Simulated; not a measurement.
Stepwise reaction of `[CH3][In]([NH2])[NH2]` with methanol, as a gas-phase model of exchange steps in deposition or etching. ΔE in kJ/mol.

Calculated with an electronic-structure code (gas phase, PBE0-D4/def2-TZVP geometries, no zero-point term in ΔE). CBS: MP2 limit from def2 TZ/QZ plus the TZ coupled-cluster correction, frozen cores. This one scheme is used for every species. DFT in def2-TZVPP. B3LYP here is the variant with VWN-RPA as its local correlation; programs differ in this. Elements past krypton have def2 core potentials. For In outer-core shells are correlated without core-valence functions, which leaves a few kJ/mol of doubt a bond. One conformer a species, not always the lowest.

| step | reaction | PBE-D4 | B3LYP-D4 | ωB97M-V | CCSD(T)/CBS |
| --- | --- | --- | --- | --- | --- |
| 1 | `[CH3][In]([NH2])[NH2]` + CH₃OH → `C[O][In]([CH3])[NH2]` + NH₃ | -26.5 | -27.1 | -22.7 | -24.1 |

Q: Give the row of step 2, `C[O][In]([CH3])[NH2]` + CH₃OH → `C[O][In]([CH3])[O]C` + NH₃. (Best estimate.)

A: Computed: 
| step | reaction | PBE-D4 | B3LYP-D4 | ωB97M-V | CCSD(T)/CBS |
| --- | --- | --- | --- | --- | --- |
| 2 | `C[O][In]([CH3])[NH2]` + CH₃OH → `C[O][In]([CH3])[O]C` + NH₃ | -19.3 | -20.9 | -15.4 | -16.8 |

Q: By hand: ΔE of the 2 steps together at CCSD(T)/CBS.

A: (-24.1) + (-16.8) = -40.9 kJ/mol, or -20.5 kJ/mol a step.

In ΔE each step is higher than the one before. All are downhill at CCSD(T)/CBS. PBE-D4 differs from CCSD(T)/CBS by -2.5 to -2.4 kJ/mol a step. Isolated molecules leave out the surface, adducts and barriers. Largest T1 diagnostic: 0.015.

Wall-clock times of runs on species here (4 to 15 atoms): PBE-D4/def2-TZVPP single point (5 runs), 1.1 to 5.5 s each on 2 to 4 threads, plus one NVIDIA H100 GPU for 2 of the runs; PBE0-D4/def2-TZVP vibrational analysis (5 runs), 7.5 s to 5.5 min each on 2 to 4 threads, plus one NVIDIA H100 GPU for 2 of the runs. The processor was AMD EPYC 7R13 (where recorded). Some hosts and some GPUs were shared, so the times are rough. The program was a development build.
